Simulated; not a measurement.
La2+, 55 electrons, occupied as [Xe] 5d1.

All-electron calculation, Dirac Kohn-Sham, BLYP, spin-unpolarised, spherical densities, finite nucleus; open shells are shared between the two j in proportion to 2j + 1; Fermi nuclear charge, rms radius 4.855 fm. Program: a radial shooting solver on a logarithmic mesh with Libxc functionals.

Energy parts (eV):
part                      energy
total                 -231221.92
kinetic                247435.29
electron-nucleus      -561806.29
Hartree                 88708.93
exchange-correlation    -5559.84

Orbitals (lengths in bohr, moments of r in powers of bohr; <r^-3> diverges for s and p1/2; r(max) is where P^2 peaks):
| orbital | occ. | eigenvalue (eV) | r(max) | <r^-3> | <r^4> | small-component weight |
|---|---|---|---|---|---|---|
| 1s1/2 | 2 | -38733.42 | 0.01607 | - | 1.918e-06 | 4.44e-02 |
| 2s1/2 | 2 | -6174.255 | 0.09109 | - | 0.0003177 | 9.62e-03 |
| 2p1/2 | 2 | -5824.399 | 0.06949 | - | 0.0002004 | 9.65e-03 |
| 2p3/2 | 4 | -5411.100 | 0.07465 | 6684 | 0.0002479 | 9.09e-03 |
| 3s1/2 | 2 | -1330.275 | 0.2606 | - | 0.01309 | 2.93e-03 |
| 3p1/2 | 2 | -1182.676 | 0.2472 | - | 0.01224 | 2.87e-03 |
| 3p3/2 | 4 | -1102.147 | 0.2585 | 1336 | 0.01438 | 2.71e-03 |
| 3d3/2 | 4 | -843.3597 | 0.2082 | 218.1 | 0.01114 | 2.59e-03 |
| 3d5/2 | 6 | -826.1279 | 0.2114 | 199.0 | 0.01171 | 2.55e-03 |
| 4s1/2 | 2 | -278.5226 | 0.6085 | - | 0.3396 | 8.96e-04 |
| 4p1/2 | 2 | -224.2165 | 0.6190 | - | 0.4012 | 8.32e-04 |
| 4p3/2 | 4 | -207.0511 | 0.6431 | 285.7 | 0.4690 | 7.82e-04 |
| 4d3/2 | 4 | -117.9973 | 0.6672 | 38.45 | 0.7399 | 6.41e-04 |
| 4d5/2 | 6 | -115.0183 | 0.6751 | 34.77 | 0.7779 | 6.27e-04 |
| 5s1/2 | 2 | -51.3127 | 1.406 | - | 10.72 | 2.01e-04 |
| 5p1/2 | 2 | -36.4815 | 1.538 | - | 17.66 | 1.61e-04 |
| 5p3/2 | 4 | -33.9214 | 1.603 | 42.33 | 21.03 | 1.49e-04 |
| 5d3/2 | 0.4 | -14.7467 | 2.134 | 3.120 | 100.7 | 7.30e-05 |
| 5d5/2 | 0.6 | -14.5089 | 2.165 | 2.802 | 106.2 | 7.11e-05 |

The highest occupied level is 5d5/2 at -14.509 eV. Summed over all electrons, <r^2> = 47.77 bohr^2, which gives a Langevin (diamagnetic) susceptibility term of -37.8 x 10^-6 cm^3/mol.

Cost: the calculation behind this took 0.13 s of wall time on one thread (processor not recorded).
